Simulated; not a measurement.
Compare A (`[BH3-][N+]#CC`) with its isomer B (`CN1BC1`).

Gas-phase electronic energies from the program, PBE0-D4/def2-TZVP geometries. CBS: MP2 limit from def2 TZ/QZ plus the TZ coupled-cluster correction, frozen cores. This one scheme is used for every species. DFT in def2-TZVPP. B3LYP here is the variant with VWN-RPA as its local correlation; programs differ in this.

Task: Which isomer does CCSD(T)/CBS put lower? Give the gap. (Best estimate.)

Result: Computed: A, by 3.7 kcal/mol.

Task: Give E(B) − E(A) in kcal/mol with HF/def2-TZVPP, CCSD(T)/def2-SVP, PBE0-D4, B2PLYP, CCSD/def2-TZVPP, r2SCAN-D4, B3LYP. (Estimate.)

Result: The calculation gave: HF/def2-TZVPP 5.0, CCSD(T)/def2-SVP 4.4, PBE0-D4 0.7, B2PLYP 6.6, CCSD/def2-TZVPP 5.0, r2SCAN-D4 4.5, B3LYP 6.3. None reverses the order clearly.

Task: Does the order hold for the free energy at 298.15 K (harmonic terms from PBE0-D4)? (An estimate is asked.)

Result: Computed: Yes: G(B) − G(A) = +7.6 kcal/mol. Modes under 60 cm⁻¹, often nearly free rotors, make the harmonic entropy too high.

Largest T1 diagnostic: 0.013.

Leaving LDA and LC-ωPBE aside and taking each functional with its dispersion term where it has one, the values, not all of them listed here, spread over 8.4 kcal/mol, from ωB97X-V to BLYP-D4. LDA lies −4.3 kcal/mol from PBE without D4. From PBE to PBE0 (25 % exact exchange), in def2-TZVPP and without D4, E(B) − E(A) moves by −3.5 kcal/mol.

Wall times of runs on species here (10 atoms): BLYP-D4/def2-TZVPP single point (2 runs), 2.1 to 2.9 s each; r2SCAN-D4/def2-TZVPP single point (2 runs), 4 to 5 s each; wB97X-V/def2-TZVPP single point (2 runs), 7 to 8.5 s each; PBE0-D4/def2-TZVP vibrational analysis (2 runs), 1.7 to 3.8 min each. They ran on 2 threads of Arm Neoverse V2 (where recorded). Some hosts were shared, and the program was a development build.
